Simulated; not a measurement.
Question: Ionisation ladder of nobelium, from No to No21+. Each ion is in the ground configuration listed by NIST, and IE = E(next ion) - E(this ion). All-electron calculation, Dirac Kohn-Sham, PBE, spin-unpolarised, spherical densities, point nucleus; open shells are shared between the two j in proportion to 2j + 1. Program: a radial shooting solver on a logarithmic mesh with Libxc functionals.

| species | configuration | IE, Delta-SCF (eV) | -e(HOMO) (eV) | HOMO | <r> HOMO (bohr) |
|---|---|---|---|---|---|
| No | [Rn] 5f14 7s2 | 6.913 | 4.150 | 7s1/2 | 3.76 |
| No+ | [Rn] 5f14 7s1 | 12.960 | 9.813 | 7s1/2 | 3.41 |
| No2+ | [Rn] 5f14 | 28.322 | 19.656 | 5f7/2 | 1.07 |
| No3+ | [Rn] 5f13 | 44.753 | 35.222 | 5f7/2 | 1.03 |
| No4+ | [Rn] 5f12 | 62.602 | 52.353 | 5f7/2 | 0.990 |
| No5+ | [Rn] 5f11 | 81.660 | 70.779 | 5f7/2 | 0.960 |
| No6+ | [Rn] 5f10 | ? | 90.337 | 5f7/2 | 0.934 |
| No7+ | [Rn] 5f9 | 122.90 | 110.91 | 5f7/2 | 0.912 |
| No8+ | [Rn] 5f8 | 144.90 | 131.33 | 6p3/2 | 1.37 |
| No9+ | [Rn] 5f7 | ? | 149.52 | 6p3/2 | 1.34 |
| No10+ | [Rn] 5f6 | 191.38 | 168.28 | 6p3/2 | 1.31 |
| No11+ | [Rn] 5f5 | ? | 187.60 | 6p3/2 | 1.28 |
| No12+ | [Rn] 5f4 | 197.17 | 207.44 | 6p3/2 | 1.26 |
| No13+ | [Hg] 5f7 6p2 | 237.89 | 218.88 | 6p3/2 | 1.27 |
| No14+ | [Hg] 5f7 6p1 | 256.40 | 236.91 | 6p3/2 | 1.25 |
| No15+ | [Hg] 5f7 | 290.56 | 275.89 | 5f7/2 | 0.826 |
| No16+ | [Hg] 5f6 | 317.24 | 302.18 | 5f7/2 | 0.812 |
| No17+ | [Hg] 5f5 | 344.58 | 329.14 | 5f7/2 | 0.799 |
| No18+ | [Hg] 5f4 | 372.54 | 356.73 | 5f7/2 | 0.787 |
| No19+ | [Hg] 5f3 | ? | 384.93 | 5f7/2 | 0.775 |
| No20+ | [Hg] 5f2 | 430.29 | 413.74 | 5f7/2 | 0.764 |
| No21+ | [Hg] 5f1 | 460.04 | 443.14 | 5f7/2 | 0.753 |

Estimate the withheld Delta-SCF values.

Answer: No6+: 101.79 eV (NIST 97); No9+: 167.75 eV (NIST 170); No11+: 215.77 eV (NIST 216); No19+: 401.12 eV (NIST 422).

Beside tabulated values, note that spin-unpolarised runs miss the spin-polarisation part of the exchange energy of open shells.

Time and hardware: 23 timed runs behind this needed 0.2 to 0.39 s of wall time each (median 0.32 s), on one thread (processor not recorded).
